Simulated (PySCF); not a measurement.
Isomers of C6H11NOSi.

All values: PBE0/pcSseg-1 (PySCF) at GFN2-xTB geometries, gas phase, one conformer each.

Problem. Rank by HOMO–LUMO gap, highest first.
A. `[CH3:1][CH:2]([CH3:3])[O:4][SiH2:5]/[CH:6]=[CH:7]/[C:8]#[N:9]` with C1–C2–O4–Si5 -160°, C2–O4–Si5–C6 178°, O4–Si5–C6–C7 1°
B. `[CH2:1]=[C:2]1[SiH2:3][N:4]([CH3:5])[CH2:6][C@H:7]1[CH:8]=[O:9]` with C6–C7–C8–O9 -140°, C1–C2–Si3–N4 -176°, C2–Si3–N4–C5 173°, Si3–N4–C6–C7 -28°, N4–C6–C7–C8 -82°
C. `[CH3:1][C@@H:2]([CH2:3][C:4]#[N:5])[C:6](=[O:7])[CH2:8][SiH3:9]` with C1–C2–C3–C4 -62°, C1–C2–C6–O7 -96°, C2–C6–C8–Si9 93°
D. `[CH3:1][N:2]([CH:3]=[O:4])[C@@H:5]1[CH:6]=[CH:7][CH2:8][SiH2:9]1` with C1–N2–C3–O4 178°, C1–N2–C5–C6 49°
E. `[CH2:1]=[N:2][C:3](=[O:4])/[CH:5]=[CH:6]\[SiH:7]([CH3:8])[CH3:9]` with C1–N2–C3–O4 86°, N2–C3–C5–C6 -177°, C5–C6–Si7–C8 -172°
F. `[N:1]#[C:2][C@@H:3]1[CH2:4][CH2:5][O:6][SiH2:7][CH2:8][CH2:9]1` with C2–C3–C4–C5 -37°, C3–C4–C5–O6 -71°, C4–C5–O6–Si7 9°, C5–O6–Si7–C8 45°

Solution. F (8.40 eV), D (6.93 eV), C (6.67 eV), A (6.44 eV), E (5.82 eV), B (5.47 eV).

Problem. Rank by the highest Hirshfeld charge on any atom, highest value first.
A. `[N:1]#[C:2][C@@H:3]1[CH2:4][CH2:5][O:6][SiH2:7][CH2:8][CH2:9]1` with C2–C3–C4–C5 -37°, C3–C4–C5–O6 -71°, C4–C5–O6–Si7 9°, C5–O6–Si7–C8 45°
B. `[CH2:1]=[N:2][C:3](=[O:4])/[CH:5]=[CH:6]\[SiH:7]([CH3:8])[CH3:9]` with C1–N2–C3–O4 86°, N2–C3–C5–C6 -177°, C5–C6–Si7–C8 -172°
C. `[CH3:1][CH:2]([CH3:3])[O:4][SiH2:5]/[CH:6]=[CH:7]/[C:8]#[N:9]` with C1–C2–O4–Si5 -160°, C2–O4–Si5–C6 178°, O4–Si5–C6–C7 1°
D. `[CH3:1][C@@H:2]([CH2:3][C:4]#[N:5])[C:6](=[O:7])[CH2:8][SiH3:9]` with C1–C2–C3–C4 -62°, C1–C2–C6–O7 -96°, C2–C6–C8–Si9 93°
E. `[SiH3:1][CH2:2][CH2:3][CH2:4][c:5]1[n:6][cH:7][cH:8][o:9]1` with Si1–C2–C3–C4 -179°, C2–C3–C4–C5 65°, C3–C4–C5–N6 -99°
F. `[CH3:1][CH2:2]/[CH:3]=[CH:4]/[CH2:5][O:6][SiH2:7][C:8]#[N:9]` with C1–C2–C3–C4 -118°, C3–C4–C5–O6 3°, C4–C5–O6–Si7 -173°, C5–O6–Si7–C8 58°

Solution. F (+0.455 e), C (+0.405 e), A (+0.392 e), B (+0.354 e), D (+0.337 e), E (+0.315 e).

Problem. Rank by the highest IAO charge on any atom, lowest value first.
A. `[CH3:1][C@@H:2]([CH2:3][C:4]#[N:5])[C:6](=[O:7])[CH2:8][SiH3:9]` with C1–C2–C3–C4 -62°, C1–C2–C6–O7 -96°, C2–C6–C8–Si9 93°
B. `[CH2:1]=[CH:2][C@@H:3]([CH2:4][CH3:5])[O:6][SiH2:7][C:8]#[N:9]` with C1–C2–C3–C4 119°, C2–C3–C4–C5 -66°, C2–C3–O6–Si7 44°, C3–O6–Si7–C8 -62°
C. `[CH3:1][C:2](=[O:3])[NH:4][C@@H:5]1[CH:6]=[CH:7][CH2:8][SiH2:9]1` with C1–C2–N4–C5 180°, C2–N4–C5–C6 140°, N4–C5–C6–C7 -143°, C6–C7–C8–Si9 19°, C7–C8–Si9–C5 -25°, N4–C5–Si9–C8 150°
D. `[CH3:1][CH2:2][NH:3][C:4](=[O:5])[C:6]1=[CH:7][CH2:8][SiH2:9]1` with C1–C2–N3–C4 -113°, C2–N3–C4–O5 -4°, N3–C4–C6–C7 23°
E. `[CH3:1][CH2:2][CH2:3][c:4]1[cH:5][n:6][o:7][c:8]1[SiH3:9]` with C1–C2–C3–C4 -63°, C2–C3–C4–C5 106°
F. `[CH2:1]=[C:2]1[SiH2:3][N:4]([CH3:5])[CH2:6][C@H:7]1[CH:8]=[O:9]` with C6–C7–C8–O9 -140°, C1–C2–Si3–N4 -176°, C2–Si3–N4–C5 173°, Si3–N4–C6–C7 -28°, N4–C6–C7–C8 -82°

Solution. E (+0.608 e), A (+0.624 e), D (+0.760 e), C (+0.799 e), F (+0.867 e), B (+1.013 e).

All values together:

```
                   SMILES  μ (D)  HOMO (eV)  LUMO (eV)  lowest IAO charge (e)  highest IAO charge (e)  lowest Hirshfeld charge (e)  highest Hirshfeld charge (e)
     CCNC(=O)C1=CC[SiH2]1   3.77      -7.18      -1.00             -0.537 (C)             +0.760 (Si)                   -0.296 (O)                   +0.356 (Si)
  C=C[C@@H](CC)O[SiH2]C#N   3.48      -8.10      -0.88             -0.639 (O)             +1.013 (Si)                   -0.210 (O)                   +0.441 (Si)
CN(C=O)[C@@H]1C=CC[SiH2]1   4.28      -6.72       0.21             -0.552 (C)             +0.729 (Si)                   -0.294 (O)                   +0.349 (Si)
         [SiH3]CCCc1ncco1   1.30      -7.02      -0.04             -0.535 (C)             +0.601 (Si)                   -0.197 (N)                   +0.315 (Si)
     CC(C)O[SiH2]/C=C/C#N   5.42      -8.19      -1.75             -0.651 (O)             +1.019 (Si)                   -0.219 (N)                   +0.405 (Si)
         CCCc1cnoc1[SiH3]   3.35      -7.37      -0.76             -0.420 (C)             +0.608 (Si)                   -0.120 (C)                   +0.325 (Si)
 C=C1[SiH2]N(C)C[C@H]1C=O   3.11      -6.52      -1.05             -0.510 (N)             +0.867 (Si)                   -0.232 (O)                   +0.359 (Si)
CC(=O)N[C@@H]1C=CC[SiH2]1   3.82      -6.86       0.37             -0.575 (C)             +0.799 (Si)                   -0.223 (O)                   +0.305 (Si)
C[C@@H](CC#N)C(=O)C[SiH3]   4.11      -7.64      -0.98             -0.582 (C)             +0.624 (Si)                   -0.234 (N)                   +0.337 (Si)
   N#C[C@@H]1CCO[SiH2]CC1   4.03      -7.94       0.46             -0.642 (O)             +0.993 (Si)                   -0.227 (O)                   +0.392 (Si)
   C=NC(=O)/C=C\[SiH](C)C   3.65      -7.49      -1.67             -0.731 (C)             +0.927 (Si)                   -0.230 (C)                   +0.354 (Si)
       CC/C=C/CO[SiH2]C#N   3.37      -7.28      -0.90             -0.630 (O)             +1.022 (Si)                   -0.200 (O)                   +0.455 (Si)
```

Conformers: `[CH3:1][CH2:2][NH:3][C:4](=[O:5])[C:6]1=[CH:7][CH2:8][SiH2:9]1` with C1–C2–N3–C4 -113°, C2–N3–C4–O5 -4°, N3–C4–C6–C7 23°; `[CH2:1]=[CH:2][C@@H:3]([CH2:4][CH3:5])[O:6][SiH2:7][C:8]#[N:9]` with C1–C2–C3–C4 119°, C2–C3–C4–C5 -66°, C2–C3–O6–Si7 44°, C3–O6–Si7–C8 -62°; `[CH3:1][N:2]([CH:3]=[O:4])[C@@H:5]1[CH:6]=[CH:7][CH2:8][SiH2:9]1` with C1–N2–C3–O4 178°, C1–N2–C5–C6 49°; `[SiH3:1][CH2:2][CH2:3][CH2:4][c:5]1[n:6][cH:7][cH:8][o:9]1` with Si1–C2–C3–C4 -179°, C2–C3–C4–C5 65°, C3–C4–C5–N6 -99°; `[CH3:1][CH:2]([CH3:3])[O:4][SiH2:5]/[CH:6]=[CH:7]/[C:8]#[N:9]` with C1–C2–O4–Si5 -160°, C2–O4–Si5–C6 178°, O4–Si5–C6–C7 1°; `[CH3:1][CH2:2][CH2:3][c:4]1[cH:5][n:6][o:7][c:8]1[SiH3:9]` with C1–C2–C3–C4 -63°, C2–C3–C4–C5 106°; `[CH2:1]=[C:2]1[SiH2:3][N:4]([CH3:5])[CH2:6][C@H:7]1[CH:8]=[O:9]` with C6–C7–C8–O9 -140°, C1–C2–Si3–N4 -176°, C2–Si3–N4–C5 173°, Si3–N4–C6–C7 -28°, N4–C6–C7–C8 -82°; `[CH3:1][C:2](=[O:3])[NH:4][C@@H:5]1[CH:6]=[CH:7][CH2:8][SiH2:9]1` with C1–C2–N4–C5 180°, C2–N4–C5–C6 140°, N4–C5–C6–C7 -143°, C6–C7–C8–Si9 19°, C7–C8–Si9–C5 -25°, N4–C5–Si9–C8 150°; `[CH3:1][C@@H:2]([CH2:3][C:4]#[N:5])[C:6](=[O:7])[CH2:8][SiH3:9]` with C1–C2–C3–C4 -62°, C1–C2–C6–O7 -96°, C2–C6–C8–Si9 93°; `[N:1]#[C:2][C@@H:3]1[CH2:4][CH2:5][O:6][SiH2:7][CH2:8][CH2:9]1` with C2–C3–C4–C5 -37°, C3–C4–C5–O6 -71°, C4–C5–O6–Si7 9°, C5–O6–Si7–C8 45°; `[CH2:1]=[N:2][C:3](=[O:4])/[CH:5]=[CH:6]\[SiH:7]([CH3:8])[CH3:9]` with C1–N2–C3–O4 86°, N2–C3–C5–C6 -177°, C5–C6–Si7–C8 -172°; `[CH3:1][CH2:2]/[CH:3]=[CH:4]/[CH2:5][O:6][SiH2:7][C:8]#[N:9]` with C1–C2–C3–C4 -118°, C3–C4–C5–O6 3°, C4–C5–O6–Si7 -173°, C5–O6–Si7–C8 58°.

Cost: 12 timed runs behind this (PBE0/pcSseg-1 NMR shielding; inputs of 20 atoms) needed 23 s to 1.8 min of wall time each (median 49 s), on one thread of various AMD EPYC, Arm Neoverse and Intel Xeon processors. The hosts were shared with other jobs.
